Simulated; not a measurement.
Kinetic energies: the exact non-interacting value of the Kohn-Sham orbitals and orbital-free approximations, as 100 (|E| - |E exact|)/|E exact|, negative where the magnitude is too small. Species: O4+ [He] 2s2; Tl66+ [Ne] 3s2 3p3. All-electron calculation, non-relativistic Kohn-Sham, LDA (Slater exchange, Perdew-Wang correlation), spin-polarised, spherical densities, point nucleus. Program: a radial shooting solver on a logarithmic mesh with Libxc functionals. Every spin shell is full or empty, so the densities are truly spherical. Functionals are evaluated on that one density, not self-consistently.

| functional | O4+ | Tl66+ |
|---|---|---|
| exact (hartree) | 67.6021 | 13839.6 |
| Thomas-Fermi | -10.70 | -6.62 |
| von Weizsacker | -10.74 | -50.35 |
| TF + vW/9 | -0.79 | -1.10 |
| TF + vW/5 | +7.15 | +3.31 |
| LC94 | -0.75 | -0.38 |
| APBEK | -0.72 | -0.30 |
| Perdew 92 | -0.77 | -1.09 |
| Pearson | -4.84 | -1.66 |
| LKT | +50.49 | +23.50 |
| PG1 | +43.28 | +18.70 |
| DePristo-Kress | -2.06 | -0.47 |

Cost: of two timed runs behind this, the shorter took 0.12 s of wall time and the longer 0.16 s, on one thread (processor not recorded).
